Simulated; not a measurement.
`CCO[Si](C)(F)Cl` and `C[Si](F)(Cl)Br` differ in one atom or group.

PBE0-D4/def2-TZVP geometries, multiplicity 1. Each molecule was computed in one conformer, which needn't be the lowest.

Scalar relativity is left out up to krypton. Spin–orbit coupling is left out; it splits and shifts lone-pair levels of the heavy atoms by tenths of an eV.

```json
{"property": "HOMO–LUMO gap (B3LYP/def2-TZVPP) / eV", "`CCO[Si](C)(F)Cl`": "9.13"}
{"property": "LUMO energy (ωB97M-V/def2-TZVPP) / eV", "`CCO[Si](C)(F)Cl`": "2.53"}
{"property": "LUMO energy (B3LYP/def2-TZVPP) / eV", "`CCO[Si](C)(F)Cl`": "0.73"}
{"property": "HOMO–LUMO gap (PBE0/def2-TZVPP) / eV", "`CCO[Si](C)(F)Cl`": "9.72"}
{"property": "LUMO energy (PBE0/def2-TZVPP) / eV", "`CCO[Si](C)(F)Cl`": "1.07"}
{"property": "size of the dipole moment (PBE/def2-TZVPP) / D", "`CCO[Si](C)(F)Cl`": "1.51"}
```

Task: Give the same properties after the change, and the shifts. (Estimate.)

Result: Computed: 
```csv
property,`C[Si](F)(Cl)Br`,shift
HOMO–LUMO gap (B3LYP/def2-TZVPP) / eV,8.49,-0.64
LUMO energy (ωB97M-V/def2-TZVPP) / eV,2.15,-0.38
LUMO energy (B3LYP/def2-TZVPP) / eV,-0.04,-0.77
HOMO–LUMO gap (PBE0/def2-TZVPP) / eV,9.03,-0.69
LUMO energy (PBE0/def2-TZVPP) / eV,0.23,-0.84
size of the dipole moment (PBE/def2-TZVPP) / D,2.03,0.52
```

With PBE0 the HOMO falls by 0.16 eV and the LUMO falls by 0.84 eV, so the gap narrows by about 0.68 eV. PBE moves the HOMO by -0.39 eV and ωB97M-V by -0.01 eV. Dipoles are sizes alone; their direction can turn.

B3LYP here is the variant with VWN-RPA as its local correlation; programs differ in this.

Positive LUMOs are unbound, so they and the gaps depend on the basis.

Wall-clock times of runs on species here (8 to 15 atoms): PBE0-D4/def2-TZVPP single point (2 runs), 3.6 to 3.9 s each on 2 to 4 threads, plus one NVIDIA H100 GPU for one of the runs; PBE0-D4/def2-TZVP vibrational analysis, 2.5 min on 4 threads. The processor was AMD EPYC 7R13 (where recorded). Some hosts and some GPUs were shared, and the program was a development build.
